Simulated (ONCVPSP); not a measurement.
Pseudopotential generation for zinc: ONCV, PBE, fully relativistic.

Input for ONCVPSP 4.0.1:

```
# ATOM AND REFERENCE CONFIGURATION
# atsym  z   nc   nv     iexc    psfile
  Zn 30.00    5    3        4      upf
#
#   n    l    f
    1    0    2.00
    2    0    2.00
    2    1    6.00
    3    0    2.00
    3    1    6.00
    3    2   10.00
    4    0    1.75
    4    1    0.25
#
# PSEUDOPOTENTIAL AND OPTIMIZATION
# lmax
    2
#
#   l,   rc,      ep,       ncon, nbas, qcut
    0    2.05    0.00    3    8    2.80
    1    2.50    0.00    4    6    3.90
    2    0.75    0.00    3    6   10.90
#
# LOCAL POTENTIAL
# lloc, lpopt,  rc(5),   dvloc0
    2    5    0.75    0.00
#
# VANDERBILT-KLEINMAN-BYLANDER PROJECTORs
# l, nproj, debl
    0    2    3.30
    1    2    3.70
    2    0    3.50
#
# MODEL CORE CHARGE
# icmod, fcfact, rcfact
    3    5.75    1.45
#
# LOG DERIVATIVE ANALYSIS
# epsh1, epsh2, depsh
   -2.00    5.00    0.02
#
# OUTPUT GRID
# rlmax, drl
    6.00    0.01
#
# TEST CONFIGURATIONS
# ncnf
    4
# nvcnf
#   n    l    f
    3
    3    2   10.00
    4    0    2.00
    4    1    0.00
#
    3
    3    2   10.00
    4    0    1.00
    4    1    0.00
#
    3
    3    2   10.00
    4    0    0.00
    4    1    0.00
#
    3
    3    2    9.00
    4    0    0.00
    4    1    0.00
#
```

Command:

```bash
oncvpspr.x < Zn.dat > Zn.out
```

The program printed (shortened: citation, most of the input echo, consistency checks and plot data are left out):

```
ONCVPSP  (Optimized Norm-Conservinng Vanderbilt PSeudopotential)
relativistic version 4.0.1

test_data: must have ncon+3 <= nbas <= ncon+5, l=   1
 for nproj=2
ERROR: test_data found   1 ERROR; stopping
```

The run stopped because the input breaks a rule of the program on the basis size: nbas must lie between ncon + 3 and ncon + 5.

The run took about 0.01 s on one core of a shared server CPU.
